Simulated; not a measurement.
Results of a calculation; reference values are marked as such.
At4+, 81 electrons, occupied as [Hg] 6p1.

Code: a radial shooting solver on a logarithmic mesh with Libxc functionals. Model: scalar-relativistic Kohn-Sham, PBE, spin-polarised, spherical densities, point nucleus; open shells are filled with parallel spins first (spin-orbit coupling, left out, can overturn this in heavy ions).

Energy parts (eV):
| part | energy |
|---|---|
| total | -622174.29 |
| kinetic | 711329.41 |
| electron-nucleus | -1556096.61 |
| Hartree | 233745.13 |
| exchange-correlation | -11152.23 |

Orbitals (lengths in bohr, moments of r in powers of bohr; <r^-3> diverges for s and p1/2; r(max) is where P^2 peaks):
1s up: occ. 1; eigenvalue (eV) -95987.81; <r^4> 2.946e-07; r(max) 0.009291; <r> 0.01528
1s down: occ. 1; eigenvalue (eV) -95987.78; <r^4> 2.946e-07; r(max) 0.009291; <r> 0.01528
2s up: occ. 1; eigenvalue (eV) -17436.20; <r^4> 0.00004188; r(max) 0.05429; <r> 0.06427
2s down: occ. 1; eigenvalue (eV) -17436.19; <r^4> 0.00004188; r(max) 0.05429; <r> 0.06427
2p up: occ. 3; eigenvalue (eV) -14830.18; <r^4> 0.00003569; <r^-3> 34190; r(max) 0.04556; <r> 0.05883
2p down: occ. 3; eigenvalue (eV) -14830.16; <r^4> 0.00003569; <r^-3> 34190; r(max) 0.04556; <r> 0.05883
3s up: occ. 1; eigenvalue (eV) -4286.384; <r^4> 0.001493; r(max) 0.1532; <r> 0.1658
3s down: occ. 1; eigenvalue (eV) -4286.368; <r^4> 0.001493; r(max) 0.1532; <r> 0.1658
3p up: occ. 3; eigenvalue (eV) -3547.327; <r^4> 0.001698; <r^-3> 8043; r(max) 0.1542; <r> 0.1685
3p down: occ. 3; eigenvalue (eV) -3547.309; <r^4> 0.001698; <r^-3> 8043; r(max) 0.1542; <r> 0.1685
3d up: occ. 5; eigenvalue (eV) -2829.547; <r^4> 0.001304; <r^-3> 952.5; r(max) 0.1257; <r> 0.1528
3d down: occ. 5; eigenvalue (eV) -2829.531; <r^4> 0.001304; <r^-3> 952.5; r(max) 0.1257; <r> 0.1528
4s up: occ. 1; eigenvalue (eV) -1042.049; <r^4> 0.03179; r(max) 0.3433; <r> 0.3632
4s down: occ. 1; eigenvalue (eV) -1042.022; <r^4> 0.03178; r(max) 0.3433; <r> 0.3632
4p up: occ. 3; eigenvalue (eV) -800.0986; <r^4> 0.04307; <r^-3> 2020; r(max) 0.3636; <r> 0.3884
4p down: occ. 3; eigenvalue (eV) -800.0697; <r^4> 0.04307; <r^-3> 2020; r(max) 0.3636; <r> 0.3884
4d up: occ. 5; eigenvalue (eV) -531.1562; <r^4> 0.05652; <r^-3> 213.7; r(max) 0.3684; <r> 0.4063
4d down: occ. 5; eigenvalue (eV) -531.1236; <r^4> 0.05651; <r^-3> 213.7; r(max) 0.3684; <r> 0.4063
4f up: occ. 7; eigenvalue (eV) -236.9455; <r^4> 0.08073; <r^-3> 45.01; r(max) 0.3275; <r> 0.4176
4f down: occ. 7; eigenvalue (eV) -236.9090; <r^4> 0.08070; <r^-3> 45.01; r(max) 0.3275; <r> 0.4176
5s up: occ. 1; eigenvalue (eV) -228.7242; <r^4> 0.6864; r(max) 0.7357; <r> 0.7881
5s down: occ. 1; eigenvalue (eV) -228.6433; <r^4> 0.6858; r(max) 0.7357; <r> 0.7880
5p up: occ. 3; eigenvalue (eV) -158.9443; <r^4> 1.177; <r^-3> 410.3; r(max) 0.8193; <r> 0.8939
5p down: occ. 3; eigenvalue (eV) -158.8558; <r^4> 1.172; <r^-3> 410.5; r(max) 0.8194; <r> 0.8934
5d up: occ. 5; eigenvalue (eV) -81.4204; <r^4> 3.123; <r^-3> 31.41; r(max) 0.9631; <r> 1.110
5d down: occ. 5; eigenvalue (eV) -81.2074; <r^4> 3.065; <r^-3> 31.60; r(max) 0.9625; <r> 1.106
6s up: occ. 1; eigenvalue (eV) -58.3043; <r^4> 18.94; r(max) 1.662; <r> 1.813
6s down: occ. 1; eigenvalue (eV) -57.3985; <r^4> 18.80; r(max) 1.654; <r> 1.807
6p up: occ. 1; eigenvalue (eV) -42.5258; <r^4> 39.46; <r^-3> 64.05; r(max) 1.979; <r> 2.173
6p down: occ. 0; eigenvalue (eV) -41.5090; <r^4> 39.68; <r^-3> 64.30; r(max) 1.974; <r> 2.174

The highest occupied level is 6p up at -42.526 eV. Summed over all electrons, <r^2> = 40.05 bohr^2, which gives a Langevin (diamagnetic) susceptibility term of -31.7 x 10^-6 cm^3/mol. Spin moment in Bohr magnetons: 1.

Run time: the run behind this took 0.32 s (wall time) on one thread of AMD EPYC 7R43. The host was shared with other jobs.
